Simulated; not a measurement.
# Nudged elastic band run: H$_{6}$InO$_{2}$P

Input:

```yaml
crystal:
  periodic: [false, false, false]
  atoms:
    - { symbol: In, position_ang: [1.92943, 1.338378, -0.445655] }
    - { symbol: H, position_ang: [-0.604358, 1.224658, -0.281666] }
    - { symbol: O, position_ang: [-0.578598, 1.28997, -1.298373] }
    - { symbol: O, position_ang: [0.333566, 1.197438, 1.022109] }
    - { symbol: H, position_ang: [-0.632851, -1.268819, -0.691863] }
    - { symbol: P, position_ang: [0.423248, -1.833674, 0.09798] }
    - { symbol: H, position_ang: [-0.972783, 2.160438, -1.504494] }
    - { symbol: H, position_ang: [0.385246, 0.839181, 1.927187] }
    - { symbol: H, position_ang: [0.029566, -3.201425, -0.154565] }
    - { symbol: H, position_ang: [-0.312464, -1.746245, 1.329339] }
basis:
  gaussian: { orbitals: def2-SVP }
hamiltonian:
  xc: blyp
  dispersion: d4
neb:
  order_check: false
  images: 9
  f_tol: 0.05
  max_iterations: 60
  spring: { min: 2.0, max: 10.0 }
  final_atoms:
    - { symbol: In, position_ang: [0.57091376, 2.22317677, 0.31936033] }
    - { symbol: H, position_ang: [-0.0235992, -0.08820153, -2.52719561] }
    - { symbol: O, position_ang: [-0.82116658, 0.93673316, -0.64079281] }
    - { symbol: O, position_ang: [1.01746305, 0.00068269, 1.53447502] }
    - { symbol: H, position_ang: [0.21056108, -0.4220811, -3.18410927] }
    - { symbol: P, position_ang: [0.15842572, -1.49951554, 1.27388116] }
    - { symbol: H, position_ang: [-1.50368033, 1.33111094, -1.22043444] }
    - { symbol: H, position_ang: [1.93188756, -0.20326485, 1.81222227] }
    - { symbol: H, position_ang: [-0.72666912, -0.92108146, 0.29384789] }
    - { symbol: H, position_ang: [-0.81413396, -1.35765907, 2.33874447] }
  initial_path:
    images:
      - { positions_ang: [[1.92943, 1.338378, -0.445655], [-0.604358, 1.224658, -0.281666], [-0.578598, 1.28997, -1.298373], [0.333566, 1.197438, 1.022109], [-0.632851, -1.268819, -0.691863], [0.423248, -1.833674, 0.09798], [-0.972783, 2.160438, -1.504494], [0.385246, 0.839181, 1.927187], [0.029566, -3.201425, -0.154565], [-0.312464, -1.746245, 1.329339]] }
      - { positions_ang: [[1.87487903, 1.29897233, -0.44642169], [-0.58030687, 1.0879543, -0.4226555], [-0.55252434, 1.32125161, -1.35325903], [0.35314424, 1.06070582, 1.09514335], [-0.62352027, -1.08309173, -0.66314719], [0.44136437, -1.74461092, 0.16611227], [-1.04796409, 2.07938935, -1.54258817], [0.44280766, 0.77076428, 2.00424063], [0.01726938, -3.05771081, -0.19248483], [-0.32514712, -1.73372423, 1.35505916]] }
      - { positions_ang: [[1.82032806, 1.25956665, -0.44718839], [-0.55625573, 0.95125059, -0.563645], [-0.52645068, 1.35253322, -1.40814506], [0.37272248, 0.92397365, 1.16817771], [-0.61418953, -0.89736446, -0.63443139], [0.45948074, -1.65554784, 0.23424454], [-1.12314519, 1.99834071, -1.58068234], [0.50036933, 0.70234756, 2.08129427], [0.00497276, -2.91399661, -0.23040467], [-0.33783024, -1.72120346, 1.38077933]] }
      - { positions_ang: [[1.76577709, 1.22016098, -0.44795508], [-0.5322046, 0.81454689, -0.70463449], [-0.50037702, 1.38381484, -1.46303109], [0.39230072, 0.78724147, 1.24121206], [-0.6048588, -0.71163719, -0.60571558], [0.47759711, -1.56648476, 0.3023768], [-1.19832628, 1.91729206, -1.61877651], [0.55793099, 0.63393083, 2.1583479], [-0.00732386, -2.77028242, -0.2683245], [-0.35051335, -1.70868269, 1.40649949]] }
      - { positions_ang: [[1.71122611, 1.18075531, -0.44872177], [-0.50815346, 0.67784318, -0.84562399], [-0.47430336, 1.41509645, -1.51791712], [0.41187897, 0.6505093, 1.31424641], [-0.59552806, -0.52590992, -0.57699977], [0.49571347, -1.47742169, 0.37050907], [-1.27350738, 1.83624341, -1.65687068], [0.61549265, 0.56551411, 2.23540153], [-0.01962047, -2.62656823, -0.30624433], [-0.36319647, -1.69616193, 1.43221965]] }
      - { positions_ang: [[1.65667514, 1.14134963, -0.44948846], [-0.48410233, 0.54113948, -0.98661349], [-0.4482297, 1.44637806, -1.57280315], [0.43145721, 0.51377712, 1.38728077], [-0.58619733, -0.34018265, -0.54828397], [0.51382984, -1.38835861, 0.43864134], [-1.34868847, 1.75519476, -1.69496485], [0.67305432, 0.49709739, 2.31245517], [-0.03191709, -2.48285403, -0.34416417], [-0.37587959, -1.68364116, 1.45793981]] }
      - { positions_ang: [[1.43952287, 1.35771506, -0.29571871], [-0.3920017, 0.41527128, -1.29472991], [-0.52281708, 1.34444908, -1.38640108], [0.54865838, 0.41115823, 1.41671962], [-0.42684565, -0.35656234, -1.07544903], [0.44274902, -1.41058999, 0.6056893], [-1.37968684, 1.670378, -1.60005877], [0.92482097, 0.35702494, 2.21240859], [-0.1708675, -2.17049952, -0.21656175], [-0.46353047, -1.61844474, 1.63410075]] }
      - { positions_ang: [[1.22237059, 1.57408049, -0.14194895], [-0.29990108, 0.28940307, -1.60284634], [-0.59740445, 1.2425201, -1.19999901], [0.66585955, 0.30853935, 1.44615847], [-0.26749396, -0.37294203, -1.60261409], [0.3716682, -1.43282138, 0.77273727], [-1.41068521, 1.58556124, -1.50515269], [1.17658762, 0.21695249, 2.11236201], [-0.3098179, -1.85814501, -0.08895934], [-0.55118134, -1.55324832, 1.81026168]] }
      - { positions_ang: [[1.00521832, 1.79044592, 0.01182081], [-0.20780045, 0.16353487, -1.91096276], [-0.67199183, 1.14059112, -1.01359695], [0.78306071, 0.20592046, 1.47559732], [-0.10814228, -0.38932172, -2.12977915], [0.30058737, -1.45505277, 0.93978523], [-1.44168359, 1.50074447, -1.41024661], [1.42835427, 0.07688005, 2.01231543], [-0.44876831, -1.54579049, 0.03864307], [-0.63883221, -1.48805191, 1.98642261]] }
      - { positions_ang: [[0.78806604, 2.00681135, 0.16559057], [-0.11569982, 0.03766667, -2.21907919], [-0.74657921, 1.03866214, -0.82719488], [0.90026188, 0.10330157, 1.50503617], [0.0512094, -0.40570141, -2.65694421], [0.22950655, -1.47728416, 1.10683319], [-1.47268196, 1.41592771, -1.31534053], [1.68012091, -0.0631924, 1.91226885], [-0.58771871, -1.23343598, 0.16624548], [-0.72648309, -1.42285549, 2.16258354]] }
      - { positions_ang: [[0.57091376, 2.22317677, 0.31936033], [-0.0235992, -0.08820153, -2.52719561], [-0.82116658, 0.93673316, -0.64079281], [1.01746305, 0.00068269, 1.53447502], [0.21056108, -0.4220811, -3.18410927], [0.15842572, -1.49951554, 1.27388116], [-1.50368033, 1.33111094, -1.22043444], [1.93188756, -0.20326485, 1.81222227], [-0.72666912, -0.92108146, 0.29384789], [-0.81413396, -1.35765907, 2.33874447]] }
```

Launched with:

```bash
$ dft run input.yaml --threads 2 --pin off --max-ram 3072MiB --backend cpu --events-out ev --progress --plain --runs-dir out
```

Output, in part (warnings, iteration lines, the closing report on the highest movable image, with atoms numbered from 0):

```
NEB end point (image 0): max|allowed force component| = 2.533e-2 eV/Å (the criterion of neb.relax_end_points is 1.000e-2)
NEB end point (image 10): max|allowed force component| = 1.045e-2 eV/Å (the criterion of neb.relax_end_points is 1.000e-2)
NEB iter   1: max|band force component| = 1.177e1 eV/Å  barrier→ = 7.7407 eV  barrier← = 7.0102 eV  Δτ_max = 0.2000 Å  (336 SCF iters)
NEB iter   2: max|band force component| = 3.652e0 eV/Å  barrier→ = 3.6040 eV  barrier← = 2.8735 eV  Δτ_max = 0.2000 Å  (318 SCF iters)
NEB iter   3: max|band force component| = 2.702e0 eV/Å  barrier→ = 2.8042 eV  barrier← = 2.0737 eV  Δτ_max = 0.2000 Å  (321 SCF iters)
NEB iter   4: max|band force component| = 2.616e0 eV/Å  barrier→ = 2.3980 eV  barrier← = 1.6675 eV  Δτ_max = 0.2000 Å  (304 SCF iters)
NEB iter   5: max|band force component| = 2.738e0 eV/Å  barrier→ = 2.3567 eV  barrier← = 1.6261 eV  Δτ_max = 0.2000 Å  (306 SCF iters)
NEB iter   6: max|band force component| = 2.906e0 eV/Å  barrier→ = 2.3160 eV  barrier← = 1.5854 eV  Δτ_max = 0.2000 Å  (295 SCF iters)
NEB iter   7: max|band force component| = 3.023e0 eV/Å  barrier→ = 2.2938 eV  barrier← = 1.5633 eV  Δτ_max = 0.2000 Å  (298 SCF iters)
NEB iter   8: max|band force component| = 2.789e0 eV/Å  barrier→ = 2.2253 eV  barrier← = 1.4948 eV  Δτ_max = 0.1989 Å  (293 SCF iters)
NEB iter   9: max|band force component| = 2.061e0 eV/Å  barrier→ = 2.1848 eV  barrier← = 1.4543 eV  Δτ_max = 0.1974 Å  (287 SCF iters)
NEB iter  10: max|band force component| = 1.477e0 eV/Å  barrier→ = 2.1357 eV  barrier← = 1.4052 eV  Δτ_max = 0.2000 Å  (273 SCF iters)
NEB iter  11: max|band force component| = 1.131e0 eV/Å  barrier→ = 2.0466 eV  barrier← = 1.3161 eV  Δτ_max = 0.2000 Å  (293 SCF iters)
NEB iter  12: max|band force component| = 1.603e0 eV/Å  barrier→ = 1.9613 eV  barrier← = 1.2308 eV  Δτ_max = 0.0999 Å  (281 SCF iters)
NEB iter  13: max|band force component| = 1.353e0 eV/Å  barrier→ = 1.9037 eV  barrier← = 1.1732 eV  Δτ_max = 0.1031 Å  (271 SCF iters)
NEB iter  14: max|band force component| = 8.901e-1 eV/Å  barrier→ = 1.9223 eV  barrier← = 1.1918 eV  Δτ_max = 0.1014 Å  (268 SCF iters)
NEB iter  15: max|band force component| = 5.002e-1 eV/Å  barrier→ = 1.8830 eV  barrier← = 1.1525 eV  Δτ_max = 0.1005 Å  (269 SCF iters)
NEB iter  16: max|band force component| = 5.655e-1 eV/Å  barrier→ = 1.8995 eV  barrier← = 1.1689 eV  Δτ_max = 0.0502 Å  (271 SCF iters)
NEB iter  17: max|band force component| = 2.871e-1 eV/Å  barrier→ = 1.8542 eV  barrier← = 1.1237 eV  CI = image 3  Δτ_max = 0.0504 Å  (268 SCF iters)
NEB iter  18: max|band force component| = 4.237e-1 eV/Å  barrier→ = 1.8461 eV  barrier← = 1.1156 eV  CI = image 3  Δτ_max = 0.0251 Å  (268 SCF iters)
NEB iter  19: max|band force component| = 2.611e-1 eV/Å  barrier→ = 1.8415 eV  barrier← = 1.1110 eV  CI = image 3  Δτ_max = 0.0251 Å  (267 SCF iters)
NEB iter  20: max|band force component| = 2.074e-1 eV/Å  barrier→ = 1.8370 eV  barrier← = 1.1065 eV  CI = image 3  Δτ_max = 0.0250 Å  (268 SCF iters)
NEB iter  21: max|band force component| = 2.170e-1 eV/Å  barrier→ = 1.8320 eV  barrier← = 1.1014 eV  CI = image 3  Δτ_max = 0.0251 Å  (264 SCF iters)
NEB iter  22: max|band force component| = 2.268e-1 eV/Å  barrier→ = 1.8269 eV  barrier← = 1.0964 eV  CI = image 3  Δτ_max = 0.0250 Å  (267 SCF iters)
NEB iter  23: max|band force component| = 2.334e-1 eV/Å  barrier→ = 1.8220 eV  barrier← = 1.0914 eV  CI = image 3  Δτ_max = 0.0501 Å  (268 SCF iters)
NEB iter  24: max|band force component| = 3.611e-1 eV/Å  barrier→ = 1.8117 eV  barrier← = 1.0812 eV  CI = image 3  Δτ_max = 0.0250 Å  (269 SCF iters)
NEB iter  25: max|band force component| = 2.820e-1 eV/Å  barrier→ = 1.8067 eV  barrier← = 1.0762 eV  CI = image 3  Δτ_max = 0.0251 Å  (271 SCF iters)
NEB iter  26: max|band force component| = 2.431e-1 eV/Å  barrier→ = 1.8017 eV  barrier← = 1.0711 eV  CI = image 3  Δτ_max = 0.0251 Å  (269 SCF iters)
NEB iter  27: max|band force component| = 2.370e-1 eV/Å  barrier→ = 1.7969 eV  barrier← = 1.0664 eV  CI = image 3  Δτ_max = 0.0504 Å  (273 SCF iters)
NEB iter  28: max|band force component| = 2.252e-1 eV/Å  barrier→ = 1.7871 eV  barrier← = 1.0566 eV  CI = image 3  Δτ_max = 0.0503 Å  (267 SCF iters)
NEB iter  29: max|band force component| = 2.200e-1 eV/Å  barrier→ = 1.7775 eV  barrier← = 1.0470 eV  CI = image 3  Δτ_max = 0.1005 Å  (268 SCF iters)
NEB iter  30: max|band force component| = 1.581e-1 eV/Å  barrier→ = 1.7575 eV  barrier← = 1.0270 eV  CI = image 3  Δτ_max = 0.1008 Å  (268 SCF iters)
NEB iter  31: max|band force component| = 3.980e-1 eV/Å  barrier→ = 1.7364 eV  barrier← = 1.0059 eV  CI = image 3  Δτ_max = 0.0504 Å  (269 SCF iters)
NEB iter  32: max|band force component| = 2.765e-1 eV/Å  barrier→ = 1.7257 eV  barrier← = 0.9952 eV  CI = image 3  Δτ_max = 0.0505 Å  (264 SCF iters)
NEB iter  33: max|band force component| = 2.415e-1 eV/Å  barrier→ = 1.7150 eV  barrier← = 0.9845 eV  CI = image 3  Δτ_max = 0.0505 Å  (267 SCF iters)
NEB iter  34: max|band force component| = 2.160e-1 eV/Å  barrier→ = 1.7043 eV  barrier← = 0.9738 eV  CI = image 3  Δτ_max = 0.0503 Å  (267 SCF iters)
NEB iter  35: max|band force component| = 6.814e-1 eV/Å  barrier→ = 1.7349 eV  barrier← = 1.0044 eV  CI = image 7  Δτ_max = 0.0250 Å  (266 SCF iters)
NEB iter  36: max|band force component| = 6.645e-1 eV/Å  barrier→ = 1.7315 eV  barrier← = 1.0010 eV  CI = image 7  Δτ_max = 0.0251 Å  (275 SCF iters)
NEB iter  37: max|band force component| = 5.933e-1 eV/Å  barrier→ = 1.7420 eV  barrier← = 1.0115 eV  CI = image 7  Δτ_max = 0.0502 Å  (273 SCF iters)
NEB iter  38: max|band force component| = 5.286e-1 eV/Å  barrier→ = 1.7462 eV  barrier← = 1.0157 eV  CI = image 7  Δτ_max = 0.1012 Å  (269 SCF iters)
NEB iter  39: max|band force component| = 6.186e-1 eV/Å  barrier→ = 1.7423 eV  barrier← = 1.0118 eV  CI = image 7  Δτ_max = 0.0505 Å  (271 SCF iters)
NEB iter  40: max|band force component| = 5.309e-1 eV/Å  barrier→ = 1.7401 eV  barrier← = 1.0096 eV  CI = image 7  Δτ_max = 0.0506 Å  (273 SCF iters)
NEB iter  41: max|band force component| = 2.923e-1 eV/Å  barrier→ = 1.7383 eV  barrier← = 1.0078 eV  CI = image 7  Δτ_max = 0.0505 Å  (268 SCF iters)
NEB iter  42: max|band force component| = 1.845e-1 eV/Å  barrier→ = 1.7371 eV  barrier← = 1.0066 eV  CI = image 7  Δτ_max = 0.1018 Å  (272 SCF iters)
NEB iter  43: max|band force component| = 2.244e-1 eV/Å  barrier→ = 1.7366 eV  barrier← = 1.0061 eV  CI = image 7  Δτ_max = 0.0502 Å  (270 SCF iters)
NEB iter  44: max|band force component| = 1.710e-1 eV/Å  barrier→ = 1.7355 eV  barrier← = 1.0049 eV  CI = image 7  Δτ_max = 0.0500 Å  (276 SCF iters)
NEB iter  45: max|band force component| = 1.280e-1 eV/Å  barrier→ = 1.7348 eV  barrier← = 1.0043 eV  CI = image 7  Δτ_max = 0.0499 Å  (274 SCF iters)
NEB iter  46: max|band force component| = 1.171e-1 eV/Å  barrier→ = 1.7343 eV  barrier← = 1.0038 eV  CI = image 7  Δτ_max = 0.0502 Å  (276 SCF iters)
NEB iter  47: max|band force component| = 8.433e-2 eV/Å  barrier→ = 1.7340 eV  barrier← = 1.0035 eV  CI = image 7  Δτ_max = 0.0501 Å  (276 SCF iters)
NEB iter  48: max|band force component| = 7.664e-2 eV/Å  barrier→ = 1.7337 eV  barrier← = 1.0031 eV  CI = image 7  Δτ_max = 0.0501 Å  (275 SCF iters)
NEB iter  49: max|band force component| = 7.209e-2 eV/Å  barrier→ = 1.7334 eV  barrier← = 1.0029 eV  CI = image 7  Δτ_max = 0.0505 Å  (274 SCF iters)
NEB iter  50: max|band force component| = 1.365e-1 eV/Å  barrier→ = 1.7332 eV  barrier← = 1.0027 eV  CI = image 7  Δτ_max = 0.0251 Å  (272 SCF iters)
NEB iter  51: max|band force component| = 6.185e-2 eV/Å  barrier→ = 1.7330 eV  barrier← = 1.0025 eV  CI = image 7  Δτ_max = 0.0292 Å  (277 SCF iters)
NEB iter  52: max|band force component| = 5.600e-2 eV/Å  barrier→ = 1.7329 eV  barrier← = 1.0024 eV  CI = image 7  Δτ_max = 0.0169 Å  (275 SCF iters)
NEB iter  53: max|band force component| = 4.466e-2 eV/Å  barrier→ = 1.7329 eV  barrier← = 1.0023 eV  CI = image 7  Δτ_max = 0.0000 Å  (522 SCF iters)
Total energy: -18645.88936665 eV, -685.2237955866 hartree
Atom 0 at     1.589219     1.622482    -0.814852 Å, force     0.001329    -0.000595    -0.000207 eV/Å
Atom 1 at    -0.134394     0.353547    -1.639056 Å, force    -0.002006     0.001723     0.000908 eV/Å
Atom 2 at    -0.749277     1.417339    -1.322665 Å, force     0.000900     0.000848     0.001209 eV/Å
Atom 3 at     0.775131     0.047414     1.200473 Å, force    -0.000678    -0.006150    -0.000670 eV/Å
Atom 4 at     0.659856    -0.292739    -1.782087 Å, force    -0.000114    -0.000841    -0.000963 eV/Å
Atom 5 at     0.320523    -1.572865     0.804555 Å, force     0.001032     0.006926     0.002421 eV/Å
Atom 6 at    -1.343004     1.191316    -0.577098 Å, force    -0.000065    -0.001251    -0.001094 eV/Å
Atom 7 at     0.119312     0.503022     1.766553 Å, force    -0.001851     0.000774    -0.001364 eV/Å
Atom 8 at    -1.001718    -1.338118     0.263046 Å, force     0.000792    -0.000726     0.000035 eV/Å
Atom 9 at    -0.235646    -1.931498     2.101130 Å, force     0.000662    -0.000708    -0.000276 eV/Å
Dipole moment:    -0.203831    -0.011865     0.784073 e Å
```

It converged. The profile has 2 maxima (images 3, 7) with wells between them (image 4): this band takes more than one step, which may be the mechanism or a detour left from its start path. Neighbouring images differ by up to 1.3 eV, so the band resolves the path poorly. Another band between the same ends (9 images) ends at a top of the same energy, where a vibrational analysis finds 1 clearly imaginary mode. The orbitals stay closed-shell, which can raise the energy where a bond breaks towards radicals; this wasn't checked here.

Final band (atoms are numbered from 1 in the order of the input):

```csv
image,path coordinate (Å),energy (eV),H2–O3 (Å),H5–P6 (Å),In1–O3 (Å)
0,0.00,0.00,1.02,1.43,2.65
1,3.57,0.18,0.98,1.45,2.57
2,4.50,1.45,0.98,1.51,2.55
3,5.39,1.49,0.98,1.87,2.68
4,6.28,1.42,0.98,2.25,2.67
5,7.22,1.43,0.99,2.70,2.73
6,8.13,1.46,1.00,2.90,2.76
7,8.84,1.73,1.27,2.91,2.40
8,9.72,1.15,2.07,3.04,2.12
9,11.36,1.01,2.23,3.47,2.10
10,13.43,0.73,2.29,4.59,2.12
```

The run took 7.7 min on 2 threads of Intel(R) Xeon(R) 6975P-C (Granite Rapids), on a shared host, peak memory 0.17 GiB.
